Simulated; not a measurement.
Input for the program:
Input:
```yaml
crystal:
  periodic: [false, false, false]
  atoms:
    - {symbol: C, position_ang: [0.00000000, 0.00000000, 0.00000000]}
basis:
  gaussian:
    orbitals: aug-cc-pVDZ
magnetization: {spin_polarized: true, initial_magnetization: 2}
correlation: {method: ccsd_t}
```

Question: Estimate the T1 diagnostic that the program with CCSD(T)/aug-cc-pVDZ returns for this input.

Answer: 0.010

Question: Predict the SCF-reference <S^2> from CCSD(T)/aug-cc-pVDZ.

Answer: 2.010

Question: What number of basis functions does CCSD(T)/aug-cc-pVDZ give?

Answer: 23
